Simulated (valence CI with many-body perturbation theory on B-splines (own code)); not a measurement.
# Basis-set convergence for Og¹⁴⁺

Computed by configuration interaction combined with many-body perturbation theory (CI+MBPT): four valence electrons over a frozen Dirac-Fock core [Rn] 5f14, radial functions for each j: 7 s, 7 p, 8 d, 6 f, 4 g, 1 h, with the one-electron correlation potential Σ1, the two-electron term Σ2, the three-electron term Σ3, Breit, model QED; selected CI, second order for the rest, scaled by the run's own slope (own B-spline code, finite nucleus).

No measured levels were compared; by estimate terms of the open shell hold to 2 to 4 % of their energy, and close levels can change places. Only levels of the ground parity were solved; by the run's estimate the other parity begins above the list, which can be wrong where configurations are misplaced. The start configuration was taken from a lighter ion of the sequence.

The reference run has the lowest level (6d3/2^4) J=0 and an ionisation energy of 254.213 eV. Its largest variational space holds 19999 state functions.

Levels are named by their leading jj configuration (3d3/2^4 stands for four electrons in 3d with j = 3/2), which in mixed levels can hold well under half, so a name can repeat and another be missing. Letters in brackets count levels of one name in rising energy.

Changed runs:
A. basis 6 s, 6 p, 5 d, 5 f, 1 g
B. basis 5 s, 5 p, 4 d, 4 f

Excitation energies of the reference run in cm⁻¹, and shifts in cm⁻¹:

| Level | Reference | A | B |
| --- | --- | --- | --- |
| (6d3/2^3 6d5/2) J=1 | 61891 | -221 | -481 |
| (6d3/2^3 6d5/2) J=4 | 78200 | +17 | +740 |
| (6d3/2^3 6d5/2) J=2 | 79166 | -92 | +465 |
| (6d3/2^3 6d5/2) J=3 | 83667 | -23 | +824 |
| (6d3/2^2 6d5/2^2) J=0 [a] | 135558 | -241 | -481 |
| (6d3/2^2 6d5/2^2) J=2 [a] | 135766 | -214 | +76 |
| (6d3/2^2 6d5/2^2) J=4 [a] | 139809 | -192 | +150 |
| (6d3/2^2 6d5/2^2) J=3 [a] | 140885 | -221 | +201 |
| (6d3/2^2 6d5/2^2) J=5 | 147235 | -72 | +931 |
| (6d3/2^2 6d5/2^2) J=1 | 150173 | -131 | +597 |
| (6d3/2^2 6d5/2^2) J=6 | 152085 | +21 | +1366 |
| (6d3/2^2 6d5/2^2) J=3 [b] | 155459 | -30 | +1274 |
| Ionisation energy (eV) | 254.213 | -0.067 | -0.143 |

Run times: 3 timed runs behind this needed 60 to 91 s of wall time each, on one thread of Arm Neoverse V2. The hosts were shared with other jobs.
